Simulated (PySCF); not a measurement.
# Unknown: peak-picked proton spectrum

Formula C$_{7}$H$_{6}$F$_{2}$. The spectrum was simulated from the full spin Hamiltonian at 400 MHz with 0.6 Hz Lorentzian lines, from shifts rounded to 0.01 ppm and J to 0.1 Hz, couplings under 1 Hz left out.

Maxima in ppm (height), grouped by integral:
2H: 7.719 (2), 7.715 (2), 7.713 (4), 7.712 (4), 7.710 (3), 7.706 (16), 7.703 (30), 7.699 (29), 7.696 (22), 7.691 (32), 7.686 (28), 7.685 (25), 7.682 (39), 7.679 (43), 7.676 (26), 7.671 (5), 7.670 (9), 7.666 (3), 7.664 (4), 7.661 (3)
3H: 7.590 (8), 7.586 (18), 7.577 (100), 7.574 (37), 7.573 (34), 7.570 (83), 7.565 (32), 7.562 (75), 7.555 (9), 7.553 (10), 7.549 (5)
1H: 6.557 (46), 6.400 (92), 6.243 (46)

[PySCF: structure optimised with PBE0-D3(BJ)/def2-SVP; spin–spin couplings from B3LYP/pcJ-1 (spin–dipole term only in couplings to heteroatoms); shieldings: GIAO CAM-B3LYP/pcSseg-1; rapidly exchanging positions averaged; no solvent; one computed conformer; non-relativistic]

Referencing at the same level of theory: 1H vs TMS.

Task: Analyse the multiplets.

Result: 1H NMR (400 MHz, computed): δ 7.69 (m, 2H), 7.57 (m, 1H), 7.57 (m, 2H), 6.40 (t, J = 62.7 Hz, 1H). These are first-order names from the parameters used; overlap and second-order distortion can hide them in the list.

Task: What is the compound?

Result: `FC(F)c1ccccc1`.

Structure with atom numbers: `[F:1][CH:2]([F:3])[c:4]1[cH:5][cH:6][cH:7][cH:8][cH:9]1`. Hydrogens are named by the atom that carries them.

1. δ 7.69: H(C5)/H(C9), hydrogen on an aromatic CH, coupled to H(C6)/H(C8) (8.6 Hz), F1/F3 (1.1 Hz), H(C7) (1.0 Hz).
2. δ 7.57: H(C7), hydrogen on an aromatic CH, coupled to H(C6)/H(C8) (8.3 Hz), F1/F3 (1.3 Hz), H(C5)/H(C9) (1.0 Hz).
3. δ 7.57: H(C6)/H(C8), hydrogen on an aromatic CH, coupled to H(C5)/H(C9) and H(C7) (8.5 Hz), F1/F3 (1.0 Hz).
4. δ 6.40: H(C2), hydrogen on an sp3 CH bonded to 2 F, on an aromatic ring, coupled to F1/F3 (62.7 Hz).

The shifts were computed for this structure.

Multiplet labels drop couplings under 1 Hz and merge nearly equal ones. Couplings among chemically equivalent protons are left out too, so labels in AA′BB′ or AA′XX′ sets are apparent multiplicities. Unscaled 3J(H,H) at this level run about 10 % above measured values.

Wall times with 15 atoms in the input: CAM-B3LYP/pcSseg-1 NMR shielding, 30 s; B3LYP/pcJ-1 indirect spin-spin coupling, 73 s. They ran on one thread (processor not recorded). Each time covers all that its run computed.
